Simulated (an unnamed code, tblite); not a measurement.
Spin states of CoCl(CO)4 (CoC4ClO4), formally d⁸, each relaxed with r2SCAN-D4/def2-SVP in the unnamed code. Electronic energies in the gas phase.

The xTB rows come from tblite.

Singlet geometry (C3v within 0.1 Å):

```xyz
10

Co    0.056   -0.027    0.055
Cl    1.590   -0.748    1.578
C    -1.123    0.525   -1.115
O    -1.894    0.887   -1.880
C    -0.611    0.938    1.436
O    -0.982    1.521    2.347
C    -0.376   -1.780   -0.087
O    -0.600   -2.901   -0.129
C     1.495    0.605   -0.844
O     2.444    0.981   -1.361
```

Triplet geometry:

```xyz
10

Co   -0.056   -0.053    0.108
Cl   -1.056   -0.998    2.030
C    -0.433   -0.322   -1.693
O    -0.666   -0.489   -2.799
C     1.333    1.173   -0.031
O     2.188    1.927   -0.114
C    -1.529    1.225    0.523
O    -2.399    1.879    0.855
C     1.035   -1.692    0.422
O     1.583   -2.650    0.700
```

Run but left out: HF/STO-3G (singlet: restricted singlet, unstable in another Hartree–Fock run and untested here).

Only these spin states were relaxed.

```csv
level,triplet − singlet (kJ/mol),lowest of these
GFN1-xTB,218.6,singlet
GFN2-xTB,200.4,singlet
PBE-D4/def2-TZVP,105.9,singlet
r2SCAN-D4/def2-TZVP,69.8,singlet
B97M-V/def2-TZVP,37.5,singlet
PBE0-D4/def2-TZVP,26.3,singlet
r2SCAN0-D4/def2-TZVP,-9.3,triplet
```

```tsv
state	donor atoms	mean metal–ligand distance (Å)	range (Å)	Mulliken spin on the metal (PBE0)
singlet	5	1.893	1.75–2.28	0
triplet	5	2.014	1.86–2.36	1.82
```

⟨S²⟩ at PBE0-D4/def2-TZVP: singlet 0.00 (pure 0.00), triplet 2.06 (pure 2.00).

Change of the triplet − singlet gap on mixing in exact exchange, in kJ/mol: PBE to PBE0 (25 % exact exchange) -79.6; r2SCAN to r2SCAN0 (25 % exact exchange) -79.1.

The xTB methods have no term that favours high spin, so they put low spin too low.

Run times (inputs of 10 atoms), wall time on Arm Neoverse V1: r2SCAN-D4/def2-SVP relaxation in the unnamed code (2 runs), 21 s to 1.9 min each on 4 threads. The times give a sense of scale. The hosts were shared with other jobs. The unnamed code was a development build.
